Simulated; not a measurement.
`CSC(C)N` and `CBC(C)N` differ in one atom or group.

PBE0-D4/def2-TZVP geometries, multiplicity 1. Each molecule was computed in one conformer, which needn't be the lowest.

| property | `CSC(C)N` |
| --- | --- |
| LUMO energy (PBE0/def2-TZVPP) / eV | 0.90 |
| size of the dipole moment (ωB97M-V/def2-TZVPP) / D | 1.32 |
| HOMO–LUMO gap (PBE0/def2-TZVPP) / eV | 7.13 |
| LUMO energy (PBE/def2-TZVPP) / eV | -0.01 |
| HOMO energy (ωB97M-V/def2-TZVPP) / eV | -8.49 |
| HOMO–LUMO gap (ωB97M-V/def2-TZVPP) / eV | 10.87 |

Give the same properties after the change, and the shifts. (Estimate.)

The calculation gave: 
```
                                          property  `CBC(C)N`  shift
                LUMO energy (PBE0/def2-TZVPP) / eV      -0.72  -1.62
size of the dipole moment (ωB97M-V/def2-TZVPP) / D       1.25  -0.07
              HOMO–LUMO gap (PBE0/def2-TZVPP) / eV       6.01  -1.12
                 LUMO energy (PBE/def2-TZVPP) / eV      -1.73  -1.72
             HOMO energy (ωB97M-V/def2-TZVPP) / eV      -9.14  -0.65
           HOMO–LUMO gap (ωB97M-V/def2-TZVPP) / eV      10.32  -0.55
```

With PBE0 the HOMO falls by 0.49 eV and the LUMO falls by 1.62 eV, so the gap narrows by about 1.13 eV. PBE moves the HOMO by -0.30 eV and ωB97M-V by -0.65 eV. Dipoles are sizes alone; their direction can turn.

Positive LUMOs are unbound, so they and the gaps depend on the basis.

Wall times of runs on species here (14 to 15 atoms): PBE0-D4/def2-TZVPP single point (2 runs), 3.4 to 4.3 s each; wB97M-V/def2-TZVPP single point (2 runs), 14 to 16 s each; PBE0-D4/def2-TZVP relaxation (2 runs), 37 to 53 s each. They ran on 4 threads of Arm Neoverse V1. The hosts were shared with other jobs. The program was a development build.
